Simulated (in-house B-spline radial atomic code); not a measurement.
Response and correlation along the 12-electron series, closed shell [Ne] 3s2; the second-order energy is extrapolated in partial waves. Computed with a B-spline radial code for spherical atoms: relativistic RPA and second-order many-body perturbation theory on Dirac-Hartree-Fock.

For ions that NIST doesn't list, the configuration is carried over from the isoelectronic series.

```json
{"ion": "Mt97+", "Z": "109", "dipole polarisability (bohr³)": "0.00043826", "quadrupole polarisability (bohr⁵)": "1.0741e-06", "ratio of RPA to uncoupled dipole": "1.2901", "second order correlation energy (Eh)": "-0.74906", "C6 of two such ions (Eh bohr⁶)": "2.9735e-06"}
{"ion": "Ds98+", "Z": "110", "dipole polarisability (bohr³)": "?", "quadrupole polarisability (bohr⁵)": "?", "ratio of RPA to uncoupled dipole": "?", "second order correlation energy (Eh)": "?", "C6 of two such ions (Eh bohr⁶)": "?"}
{"ion": "Rg99+", "Z": "111", "dipole polarisability (bohr³)": "0.00039952", "quadrupole polarisability (bohr⁵)": "8.8875e-07", "ratio of RPA to uncoupled dipole": "1.3036", "second order correlation energy (Eh)": "-0.76292", "C6 of two such ions (Eh bohr⁶)": "2.4768e-06"}
{"ion": "Cn100+", "Z": "112", "dipole polarisability (bohr³)": "0.00038228", "quadrupole polarisability (bohr⁵)": "8.0832e-07", "ratio of RPA to uncoupled dipole": "1.3115", "second order correlation energy (Eh)": "-0.77056", "C6 of two such ions (Eh bohr⁶)": "2.2615e-06"}
{"ion": "Fl102+", "Z": "114", "dipole polarisability (bohr³)": "0.00035177", "quadrupole polarisability (bohr⁵)": "6.6826e-07", "ratio of RPA to uncoupled dipole": "1.3305", "second order correlation energy (Eh)": "-0.78732", "C6 of two such ions (Eh bohr⁶)": "1.887e-06"}
{"ion": "Mc103+", "Z": "115", "dipole polarisability (bohr³)": "0.00033827", "quadrupole polarisability (bohr⁵)": "6.0735e-07", "ratio of RPA to uncoupled dipole": "1.3416", "second order correlation energy (Eh)": "-0.79671", "C6 of two such ions (Eh bohr⁶)": "1.7243e-06"}
{"ion": "Lv104+", "Z": "116", "dipole polarisability (bohr³)": "?", "quadrupole polarisability (bohr⁵)": "?", "ratio of RPA to uncoupled dipole": "?", "second order correlation energy (Eh)": "?", "C6 of two such ions (Eh bohr⁶)": "?"}
{"ion": "Ts105+", "Z": "117", "dipole polarisability (bohr³)": "0.00031583", "quadrupole polarisability (bohr⁵)": "5.0137e-07", "ratio of RPA to uncoupled dipole": "1.37", "second order correlation energy (Eh)": "-0.81747", "C6 of two such ions (Eh bohr⁶)": "1.4428e-06"}
{"ion": "Og106+", "Z": "118", "dipole polarisability (bohr³)": "0.0003067", "quadrupole polarisability (bohr⁵)": "4.553e-07", "ratio of RPA to uncoupled dipole": "1.3877", "second order correlation energy (Eh)": "-0.82931", "C6 of two such ions (Eh bohr⁶)": "1.3211e-06"}
```

**Question.** Fill in the row of Ds98+.

**Answer.** dipole polarisability (bohr³): 0.00041838; quadrupole polarisability (bohr⁵): 9.7717e-07; ratio of RPA to uncoupled dipole: 1.2967; second order correlation energy (Eh): -0.75577; C6 of two such ions (Eh bohr⁶): 2.7141e-06.

**Question.** Fill in the row of Lv104+.

**Answer.** dipole polarisability (bohr³): 0.00032645; quadrupole polarisability (bohr⁵): 5.5193e-07; ratio of RPA to uncoupled dipole: 1.3549; second order correlation energy (Eh): -0.80669; C6 of two such ions (Eh bohr⁶): 1.577e-06.

**Question.** How fast does the dipole polarisability fall along the series?

**Answer.** From 0.0004383 to 0.0003067 bohr³; a fit of its logarithm against log Z from Z = 109 to 118 has slope -4.54.

Run times: 9 timed runs behind this took 0.6 to 2.6 s of wall time each (median 1 s), on one thread (processor not recorded).
